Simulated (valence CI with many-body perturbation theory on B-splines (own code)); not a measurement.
**Missing levels of Rn79+**

Computed by relativistic CI+MBPT: five valence electrons over a frozen Dirac-Fock core [He], a basis of 9 s, 9 p, 8 d, 6 f, 3 g, 1 h functions for each j, with the one-electron correlation potential Σ1 (screened to all orders), the two-electron term Σ2, the three-electron term Σ3, Breit, model QED; selected single and double excitations, second order for the rest (own B-spline code, finite nucleus).

The last digits are not significant, and no measured levels were compared; by estimate large intervals hold to a few tenths of a per cent, small ones and those within an open d or f shell to about a per cent. Among the levels kept, up to 1200 cm⁻¹ of a level comes from second order outside the variational space, and about a tenth of that is noise between levels of different J, which matters for small intervals.

| Level | E (eV) |
| --- | --- |
| (2s^2 2p1/2^2 2p3/2) J=3/2 | 0.0 |
| (2s^2 2p1/2 2p3/2^2) J=3/2 | ? |
| (2s^2 2p1/2 2p3/2^2) J=5/2 | ? |
| (2s^2 2p1/2 2p3/2^2) J=1/2 | 2924.5 |
| (2s 2p1/2^2 2p3/2^2) J=5/2 | 3277.3 |
| (2s 2p1/2^2 2p3/2^2) J=1/2 | ? |
| (2s 2p1/2^2 2p3/2^2) J=3/2 | 3410.6 |
| (2s^2 2p3/2^3) J=3/2 | 5766.7 |
| (2s 2p1/2 2p3/2^3) J=3/2 [a] | 6147.1 |
| (2s 2p1/2 2p3/2^3) J=5/2 | 6190.6 |
| (2s 2p1/2 2p3/2^3) J=1/2 | 6277.8 |
| (2s 2p1/2 2p3/2^3) J=3/2 [b] | 6283.2 |
| (2p1/2^2 2p3/2^3) J=3/2 | 6773.0 |
| (2s 2p3/2^4) J=1/2 | ? |
| (2p1/2 2p3/2^4) J=1/2 | ? |
| (2s^2 2p1/2^2 3s) J=1/2 | 11864.3 |
| (2s^2 2p1/2^2 3p1/2) J=1/2 | ? |
| (2s^2 2p1/2^2 3p3/2) J=3/2 | 12851.6 |
| (2s^2 2p1/2^2 3d3/2) J=3/2 | 12958.9 |
| (2s^2 2p1/2^2 3d5/2) J=5/2 | 13176.1 |

Levels are named by their leading jj configuration (3d3/2^4 stands for four electrons in 3d with j = 3/2), which in mixed levels can hold well under half, so a name can repeat and another be missing. Letters in brackets count levels of one name in rising energy.

(1) The levels stand in rising order. What does the calculation give for the missing energies?

Answers

(1) (2s^2 2p1/2 2p3/2^2) J=3/2 2833.3; (2s^2 2p1/2 2p3/2^2) J=5/2 2855.6; (2s 2p1/2^2 2p3/2^2) J=1/2 3409.5; (2s 2p3/2^4) J=1/2 9137.2; (2p1/2 2p3/2^4) J=1/2 9644.7; (2s^2 2p1/2^2 3p1/2) J=1/2 11999.4.

Timing: the run behind this took 2.5 min on one thread of Arm Neoverse V2. The host was shared, so the time is rough.
